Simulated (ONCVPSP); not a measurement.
## Logarithmic derivatives: tellurium (Te), ONCV

ONCVPSP 4.0.1 input, shortened (lines: element, Z, core and valence counts, functional; n l f; lmax; l rc ep ncon nbas qcut; lloc lpopt rc5 dvloc0; l nproj debl; icmod fcfact rcfact), LDA (Perdew-Wang 92), scalar-relativistic:

```
  Te 52.00    6    5  -001012      upf
    1    0    2.00
    2    0    2.00
    2    1    6.00
    3    0    2.00
    3    1    6.00
    3    2   10.00
    4    0    2.00
    4    1    6.00
    4    2   10.00
    5    0    1.50
    5    1    4.50
    3
    0    1.20    0.00    4    9   12.50
    1    1.55    0.00    3    6   10.30
    2    1.50    0.00    5   10   11.70
    3    1.25    0.30    4    7    9.80
    4    1    1.10    4.00
    0    2    0.40
    1    2    0.50
    2    2    2.90
    3    2    3.70
    1    0.40    0.00
```

The phase is arctan(r·R′/R) of the radial function R(r), unwrapped; energies in Ha, scanned from -8 to 5 Ha. A pole is an energy at which the radial function vanishes at the test radius. The pseudo phase is shifted by a multiple of π to meet the all-electron one at the reference energy, and phase errors are pseudo minus all-electron; the curves can meet again beyond the range given. Levels narrower than the energy grid can be missing from the lists of poles.

| channel | radius (bohr) | reference energy (Ha) | poles, all-electron | poles, pseudo | unbroken range about the reference energy with phases within 0.05 rad | phase error 1 Ha above the reference energy (rad) |
| --- | --- | --- | --- | --- | --- | --- |
| s | 1.22 | -0.58 | -5.09 | -5.09 | the whole range | +0.000 |
| p | 1.57 | -0.23 | -4.00 | -4.00 | the whole range | -0.000 |
| d | 1.52 | -1.56 | -0.94 | -0.94 | the whole range | -0.000 |
| f | 1.27 | 0.30 | 3.40 | 3.40 | the whole range | +0.000 |

Phases in the d channel:

```csv
E (Ha),all-electron,pseudo
-7.96,1.358,1.358
-7.60,1.351,1.351
-7.24,1.343,1.343
-6.88,1.334,1.334
-6.52,1.323,1.323
-6.16,1.312,1.312
-5.80,1.299,1.299
-5.44,1.283,1.283
-5.08,1.265,1.265
-4.72,1.242,1.242
-4.36,1.213,1.213
-4.00,1.175,1.175
-3.64,1.123,1.123
-3.28,1.042,1.042
-2.92,0.904,0.904
-2.56,0.613,0.613
-2.20,-0.087,-0.087
-1.84,-0.938,-0.938
-1.48,-1.330,-1.330
-1.12,-1.511,-1.511
-0.76,-1.618,-1.618
-0.40,-1.696,-1.696
-0.04,-1.763,-1.763
0.32,-1.828,-1.828
0.68,-1.900,-1.900
1.04,-1.988,-1.988
1.40,-2.104,-2.104
1.76,-2.274,-2.274
2.12,-2.539,-2.539
2.48,-2.942,-2.942
2.84,-3.426,-3.425
3.20,-3.821,-3.820
3.56,-4.077,-4.076
3.92,-4.238,-4.237
4.28,-4.345,-4.345
4.64,-4.421,-4.420
5.00,-4.477,-4.477
```

Timing: the ONCVPSP run behind this took 4 s (wall time) on one thread (processor not recorded).
